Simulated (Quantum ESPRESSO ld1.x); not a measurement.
All-electron atom: the polonium ion Po19+ in [Kr] 4d10 4f14 5s2 5p3. Method: Dirac Kohn-Sham, BLYP, spin-unpolarised, spherical densities, point nucleus; open shells are shared between the two j in proportion to 2j + 1; computed with ld1.x of Quantum ESPRESSO 7.5.

X-ray form factor f0, the Fourier transform of the density (f0(0) = 65):

sin(theta)/lambda (1/angstrom),f0 (electrons)
0.05,64.812
0.1,64.255
0.15,63.347
0.2,62.118
0.25,60.609
0.3,58.865
0.4,54.864
0.5,50.499
0.6,46.093
0.8,37.979
1,31.333
1.25,25.078
1.5,20.706
2,15.744

The calculation behind this took 1.3 s of wall time on one thread (processor not recorded).
